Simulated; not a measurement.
Reactions of C$_{2}$H$_{8}$OSSi, SMILES `CO[SiH2]CS`.

Program: an electronic-structure code. Geometries: PBE0-D4/def2-TZVP. ΔE: electronic, gas phase. CCSD(T)/CBS adds triple-zeta CCSD(T) − MP2 to the extrapolated MP2 energy (def2 sets, frozen cores). This one scheme is used for every species. DFT in def2-TZVPP. B3LYP here is the variant with VWN-RPA as its local correlation; programs differ in this. For Ge, Se outer-core shells are correlated without core-valence functions, which leaves a few kJ/mol of doubt a bond. Scalar relativity is left out up to krypton. Each species was taken in one conformer, which may not be the lowest.

| reaction | CCSD(T)/CBS(def2) (kcal/mol) |
| --- | --- |
| `CO[SiH2]CS` + `C=C=C[SiH3]` → `[SiH3][SiH2]CS` + `C=C=COC` | 41.0 |
| `CO[SiH2]CS` + `C[NH][GeH3]` → `CO[SiH2][NH][GeH3]` + `CCS` | -28.4 |
| `CO[SiH2]CS` + `O[SiH2]S` → `CO[SiH2]S[SiH2]O` + CH₃SH | -19.0 |
| `CO[SiH2]CS` + `NB(O)F` → `CO[SiH2]B(O)F` + `NCS` | 46.7 |
| `CO[SiH2]CS` + `N[SiH]([SiH3])[SeH]` → `SC[SiH2][SeH]` + `CO[SiH](N)[SiH3]` | ? |
| `CO[SiH2]CS` + `CCN` → `CCNCS` + `CO[SiH3]` | 15.5 |
| `CO[SiH2]CS` + `F[CH2][AlH][F]` → `F[SiH2]CS` + `CO[CH2][AlH][F]` | ? |
| `CO[SiH2]CS` + `[SiH3]SS` → `SC[SiH2]SS` + `CO[SiH3]` | ? |
| `CO[SiH2]CS` + `OB[SiH3]` → `[SiH3]BOCS` + `CO[SiH3]` | 20.1 |
| `CO[SiH2]CS` + `[SH][GeH3]` → `CO[SiH2][S][GeH3]` + CH₃SH | -16.8 |

(1) Fill in the missing values. (Estimate.)

Largest T1 diagnostic: 0.014, for `OB[SiH3]`.

Answers

(1) The program gave: `CO[SiH2]CS` + `N[SiH]([SiH3])[SeH]` → `SC[SiH2][SeH]` + `CO[SiH](N)[SiH3]`: -0.3 kcal/mol; `CO[SiH2]CS` + `F[CH2][AlH][F]` → `F[SiH2]CS` + `CO[CH2][AlH][F]`: -14.3 kcal/mol; `CO[SiH2]CS` + `[SiH3]SS` → `SC[SiH2]SS` + `CO[SiH3]`: +2.2 kcal/mol.

Wall times of runs on species here (6 to 14 atoms): PBE0-D4/def2-TZVPP single point (28 runs), 0.35 to 15 s each on 2 to 4 threads, plus one NVIDIA H100 GPU for 4 of the runs; PBE0-D4/def2-TZVP vibrational analysis (17 runs), 7.5 s to 3.9 min each on 2 to 4 threads. They ran on various AMD EPYC, Arm Neoverse and Intel Xeon processors (where recorded). Some hosts and some GPUs were shared, and the program was a development build.
